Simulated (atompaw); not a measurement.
**phosphorus PAW (atompaw): all-electron and pseudo phase curves**

atompaw 4.2.0.5 input, output lines left out:

```
P 15
GGA-PBE scalarrelativistic loggrid 1500 logderivrange -3 5 201
3 3 0 0 0 0
3 1 3
0 0 0
c
c
v
c
v
1
1.95 1.55 1.90 1.05
y
0.55
n
y
0.39
n
custom polynom gramschmidtortho sinc
2 -0.5 troulliermartins
1.35
1.35
1.95
1.95
```

The phase is arctan(r·u′/u) with u = r·R(r), unwrapped; energies in Ry, scanned from -3 to 5 Ry. A pole is an energy at which the radial function vanishes at the test radius. The pseudo phase is shifted by a multiple of π to meet the all-electron one at the reference energy, and phase errors are pseudo minus all-electron; the curves can meet again beyond the range given. Levels narrower than the energy grid can be missing from the lists of poles.

```tsv
channel	radius (bohr)	reference energy (Ry)	poles, all-electron	poles, pseudo	unbroken range about the reference energy with phases within 0.05 rad	phase error 1 Ry above the reference energy (rad)
s	1.96	-1.03	1.34	-2.14, 1.34	above -2.1	+0.000
p	1.96	-0.40	2.41	2.40	the whole range	-0.000
```

Note: ghost state, extra bound levels that the all-electron valence spectrum of the same l lacks: s at -29.1 eV. A true bound ghost makes a file unfit for plane-wave use.

Phases in the s channel:

```tsv
E (Ry)	all-electron	pseudo
-3.00	1.091	4.230
-2.76	1.038	4.176
-2.52	0.967	4.104
-2.28	0.869	4.000
-2.04	0.729	0.743
-1.80	0.517	0.521
-1.56	0.204	0.205
-1.32	-0.201	-0.201
-1.08	-0.596	-0.596
-0.84	-0.891	-0.891
-0.60	-1.088	-1.088
-0.36	-1.221	-1.221
-0.12	-1.315	-1.315
0.12	-1.383	-1.383
0.36	-1.436	-1.436
0.60	-1.478	-1.478
0.84	-1.513	-1.513
1.08	-1.543	-1.543
1.32	-1.568	-1.568
1.56	-1.591	-1.591
1.80	-1.612	-1.612
2.04	-1.632	-1.631
2.28	-1.650	-1.649
2.52	-1.668	-1.667
2.76	-1.686	-1.685
3.00	-1.703	-1.702
3.24	-1.722	-1.720
3.48	-1.741	-1.738
3.72	-1.761	-1.757
3.96	-1.782	-1.778
4.20	-1.806	-1.800
4.44	-1.833	-1.824
4.68	-1.864	-1.852
4.92	-1.899	-1.883
```

Timing: the atompaw run behind this took 2.2 s on one thread (processor not recorded).
